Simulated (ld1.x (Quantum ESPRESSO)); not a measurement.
# Pseudopotential generation for Tc: ultrasoft, PBE, scalar-relativistic.

The input file (ld1.x (Quantum ESPRESSO) 7.5):

```
&input
   title='Tc', zed=43., rel=1, dft='PBE', iswitch=3,
   config='[Kr] 4d5 4f-2 5s1 5p1',
   nld=4, rlderiv=2.05, eminld=-8.0, emaxld=5.0, deld=0.04
 /
 &inputp
   pseudotype=3, tm=.true., lloc=-1, rcloc=1.25,
   nlcc=.true., new_core_ps=.true.,
   which_augfun='PSQ', rmatch_augfun=1.10,
   file_pseudopw='Tc.UPF', file_wfcaegen='ae.wfc', file_wfcncgen='nc.wfc', file_beta='beta', file_chi='chi', file_wfcusgen='us.wfc'
 /
8
4S  1  0   2.00   0.00  1.40  1.90  0.0
5S  2  0   1.00   0.00  1.40  1.90  0.0
4P  2  1   6.00   0.00  1.55  1.80  0.0
5P  3  1   1.00   0.00  1.55  1.80  0.0
4D  3  2   5.00   0.00  1.35  1.50  0.0
4D  3  2   0.00   0.55  1.35  1.50  0.0
4F  4  3  -2.00   0.25  1.40  1.90  0.0
4F  4  3  -2.00   0.95  1.40  1.90  0.0
 &test
   configts(1)='4s2 4p6 4d5 5s1 5p1'
 /
```

Command:

```bash
ld1.x < Tc.in > Tc.out
```

The program printed (shortened: banner, matrices, multipoles, cross overlaps and the repeated all-electron block are left out):

```
[... start of the log left out ...]
     s(4D/4D) =  1.000000  <r> =   1.6975  <r2> =    3.5286  r(max) =   1.2697
     s(5S/5S) =  1.000000  <r> =   3.2260  <r2> =   11.9273  r(max) =   2.6880
     s(5P/5P) =  1.000000  <r> =   4.5199  <r2> =   23.9549  r(max) =   3.5834

     ------------------------ End of All-electron run ------------------------

     --------------------- Generating US pseudopotential ---------------------

      Generating local potential from pseudized AE potential:
      Matching radius rcloc =   1.2500

      Local pseudo, rcloc= 1.238 Estimated cut-off energy=    16.19 Ry

      Computing core charge for nlcc:

       r > 0.69 : true rho core
      Core charge pseudized with two Bessel functions
      Integrated core pseudo-charge :  16.22
      Wfc-us  4S rcutus= 1.894  Estimated cut-off energy=    15.74 Ry
      Wfc-us  5S rcutus= 1.894  Estimated cut-off energy=    32.16 Ry
      Wfc-us  4P rcutus= 1.802  Estimated cut-off energy=    26.12 Ry
      Wfc-us  5P rcutus= 1.802  Estimated cut-off energy=    47.92 Ry
      Wfc-us  4D rcutus= 1.513  Estimated cut-off energy=    49.39 Ry
      Wfc-us  4D rcutus= 1.513  Estimated cut-off energy=    52.65 Ry
      Wfc-us  4F rcutus= 1.894  Estimated cut-off energy=    39.77 Ry
      Wfc-us  4F rcutus= 1.894  Estimated cut-off energy=    40.55 Ry

     Q pseudized with Bessel functions
     Expected ecutrho=     437.1290 due to l1=  3   l2=  3

 %%%%%%%%%%%%%%%%%%%%%%%%%%%%%%%%%%%%%%%%%%%%%%%%%%%%%%%%%%%%%%%%%%%%%%%%%%%%%%
     Error in routine chargeps (1):
     negative rho
 %%%%%%%%%%%%%%%%%%%%%%%%%%%%%%%%%%%%%%%%%%%%%%%%%%%%%%%%%%%%%%%%%%%%%%%%%%%%%%

     stopping ...
```

The run stopped because the spherical valence density built from the smooth waves and the augmentation charge turned negative at some radius.

The run took about 0.16 s on one core of a shared server CPU.
